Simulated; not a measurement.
Telling isomers of C3H2Al apart by their spectra

These gas-phase data were calculated for one isomer of C3H2Al at PBE0-D3(BJ)/def2-SVP (harmonic, unscaled wavenumbers; equilibrium rotational constants with average atomic masses):

```
rotational constants            : 11.26, 9.301, 5.273 GHz
all wavenumbers above 1500 cm⁻¹ : 3219, 3132, 1945
```

Candidates:

(1) `[CH2]C#[C][Al]`, a doublet
(2) `[C]1=[C]2[CH2][Al]12`, a doublet

Which structure fits? Where the bands don't settle it, estimate the moments of inertia from typical bond lengths.

Candidate (2). The rotational constants decide: (1) would give 284.8, 2.243, 2.225 GHz.

The same quantities for all candidates:

```tsv
	rotational constants (GHz)	wavenumbers above 1500 cm⁻¹	E above the lowest, PBE0-D3(BJ)/def2-SVP (kcal/mol)
(1)	284.8, 2.243, 2.225	3266, 3160, 1980	0.0
(2)	11.26, 9.301, 5.273	3219, 3132, 1945	20.9
```

Open shells are spin-unrestricted. Programs: an electronic-structure code.

Run times: 4 timed runs behind this (inputs of 6 atoms) took 53 to 80 s of wall time each, on one thread of Arm Neoverse V1. The hosts were shared with other jobs. The program was a development build.
